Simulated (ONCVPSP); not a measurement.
## Cutoff test, holmium (Ho), ONCV

| Property | Result |
| --- | --- |
| Element | holmium (Ho) |
| Generator | ONCVPSP 4.0.1 |
| Type | optimised norm-conserving Vanderbilt (ONCV) |
| Functional | PBE |
| Relativity | scalar-relativistic |
| Frozen core | [Kr] 4d10 4f10 |
| Valence charge | 11 |
| Reference configuration | 5s2 5p6 5d1.5 6s1.5 |
| Partial waves | 5s+6s: rc 2.40 bohr, ncon 4, nbas 7, qcut 5.3 1/bohr, 3 projectors, debl 1.5 Ha; 5p: rc 1.90 bohr, ncon 5, nbas 8, qcut 6.8 1/bohr, 2 projectors, debl 1.2 Ha; 5d: rc 2.90 bohr, ncon 3, nbas 8, qcut 4.8 1/bohr, 2 projectors, debl 1.6 Ha; f scattering state at 0.08 Ha: rc 2.25 bohr, ncon 3, nbas 6, qcut 4.6 1/bohr, 2 projectors, debl 2.7 Ha |
| Local potential | polynomial inside 1.25 bohr (lpopt 3, dvloc0 4 Ha) |
| Core correction | polynomial model core, fcfact 0.2 |

**Question.** For each optimised wave give the share of its norm inside rc, the residual kinetic energy above qcut (Ha) and the cutoffs (Ha) for errors of 10, 1, 0.1 and 0.01 mHa per electron.

**Answer.**

```csv
wave,norm inside rc,residual KE,10 mHa,1 mHa,0.1 mHa,0.01 mHa
5s,0.986,5.2e-07,3.4,7.2,10.3,12.0
6s,0.112,3.4e-06,2.7,7.7,10.8,13.2
s projector 3,0.260,1.2e-04,7.3,11.4,14.4,24.5
5p,0.806,7.6e-05,13.1,18.5,23.1,50.8
p projector 2,0.076,2.8e-05,5.7,16.3,21.0,30.1
5d,0.577,7.7e-07,5.6,7.5,9.0,10.3
d projector 2,0.271,1.8e-05,7.5,9.2,10.8,12.4
f projector 1,0.000,3.1e-05,0.2,0.7,8.3,21.9
f projector 2,0.194,9.2e-01,44.8,90.3,not reached,not reached
```

The occupied waves need 19 Ha and 23 Ha for 1 and 0.1 mHa. Rows with under 1 % of the norm inside rc give no meaningful cutoff. The cutoffs count occupied waves only; projector 2 of the f channel, the hardest unoccupied one, needs 90 Ha at the loose tolerance. Note: ghosts flagged at negative energy: f at -1029.1 eV; GHOST(+) flagged for f at 89.4 eV, s at 203.7 eV, f at 460.7 eV. A true bound ghost makes a file unfit for plane-wave use.

The ONCVPSP run behind this took 6.2 s of wall time on one thread (processor not recorded).
